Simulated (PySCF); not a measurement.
Compound: 2-bromophenol, C6H5BrO.
Numbering: `[OH:1][c:2]1[cH:3][cH:4][cH:5][cH:6][c:7]1[Br:8]` (hydrogens: H9 on O1; H10 on C3; H11 on C4; H12 on C5; H13 on C6)

Level: wB97X-D/pcSseg-2 in PySCF, non-relativistic, on one gas-phase PBE0-D3(BJ)/def2-TZVP geometry that isn't relaxed in the solvent. The solvent is an IEF-PCM continuum (Bondi radii, 1.10 Å for H, scaled by 1.2). The model holds no explicit solvent molecules, cavitation or dispersion. Spin–orbit coupling is left out although an atom past zinc is present.

Gas phase at wB97X-D/pcSseg-2: HOMO -8.51 eV, LUMO 1.08 eV, dipole 0.99 D.

Task: What does the continuum do to the energy, the frontier levels and the dipole at wB97X-D/pcSseg-2 in chloroform?

Result: 
```json
{"solvent": "chloroform", "ε": "4.711", "E(solvent) − E(gas) (kcal/mol)": "-2.93", "polarisation term (kcal/mol)": "-3.15", "distortion of the solute (kcal/mol)": "0.22", "HOMO (eV)": "-8.47", "LUMO (eV)": "1.14", "dipole (D)": "1.18"}
```

The polarisation term is half the interaction of the solute with the surface charges that it induces; the rest is the cost of distorting the solute's density. The sum is the electrostatic part of solvation alone.

The values belong to the conformer `[OH:1][c:2]1[cH:3][cH:4][cH:5][cH:6][c:7]1[Br:8]`: H–O1–C2–C3 180°.

wB97X-D is run here without its empirical dispersion term; that term would change no orbital, density or response property at a fixed geometry.

Time and hardware: of two timed runs behind this (wB97X-D/pcSseg-2 NMR shielding; inputs of 13 atoms), the shorter took 3.4 min of wall time and the longer 3.6 min, on 2 threads of Intel Xeon at 2.5 GHz. The hosts were shared with other jobs.
